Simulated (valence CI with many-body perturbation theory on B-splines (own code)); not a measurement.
**No XXXI: what the settings do**

Computed by relativistic CI+MBPT: four valence electrons over a frozen Dirac-Fock core [Xe] 4f14, a basis of 6 s, 6 p, 5 d, 5 f, 1 g functions for each j, with the one-electron correlation potential Σ1, the two-electron term Σ2, the three-electron term Σ3, Breit, model QED; selected CI, second order for the rest, scaled by the run's own slope (own B-spline code, finite nucleus).

No measured spectrum was set against this ion. As an estimate, large intervals hold to a few tenths of a per cent, small ones and those within an open d or f shell to about a per cent. Only levels of the ground parity were solved; by the run's estimate the other parity begins above the list, which can be wrong where configurations are misplaced.

The reference run has the lowest level (5d3/2^4) J=0 and an ionisation energy of 935.354 eV. Its largest variational space holds 8594 state functions.

Levels are named by their leading jj configuration (3d3/2^4 stands for four electrons in 3d with j = 3/2), which in mixed levels can hold well under half, so a name can repeat and another be missing. Letters in brackets count levels of one name in rising energy.

Changed runs:
A. lowest core n in screening and Σ2 4 → 3
B. correlating orbitals by l 3 3 3 3 1 → 4 4 3 0 0
C. correlating orbitals by l 3 3 3 3 1 → 4 4 3 0 0; scale of Σ1 1 → 0.9
D. box radius (bohr) 6.079 → 0.96 (bad on purpose)

Excitation energies of the reference run in cm⁻¹, and shifts in cm⁻¹:

```
                    Level  Reference       A       B       C        D
      (5d3/2^3 5d5/2) J=1     153882     +13    -363    -526         
      (5d3/2^3 5d5/2) J=4     182833    +6.1    +423    +259         
      (5d3/2^3 5d5/2) J=2     187246    +1.2    +515    +347         
      (5d3/2^3 5d5/2) J=3     194245    -4.1    +664    +497         
(5d3/2^2 5d5/2^2) J=0 [a]     328100     +27    -412    -737         
(5d3/2^2 5d5/2^2) J=2 [a]     328220     +22    +0.2    -320         
(5d3/2^2 5d5/2^2) J=4 [a]     336254     +23    +2.5    -324         
(5d3/2^2 5d5/2^2) J=3 [a]     338312     +17     +93    -233         
    (5d3/2^2 5d5/2^2) J=5     349260     +18    +491    +166         
    (5d3/2^2 5d5/2^2) J=1     357454     +13    +659    +331         
    (5d3/2^2 5d5/2^2) J=6     357927     +18    +740    +413         
(5d3/2^2 5d5/2^2) J=3 [b]     364800    +8.3    +973    +649         
   Ionisation energy (eV)    935.354  -0.009  -0.102  -0.349  -70.309
```

A blank means that the level has no clear partner in that run.

Time and hardware: 5 timed runs behind this needed 54 s to 2.2 min of wall time each (median 74 s), on one thread of Arm Neoverse N1. The hosts were shared with other jobs, which can slow a run.
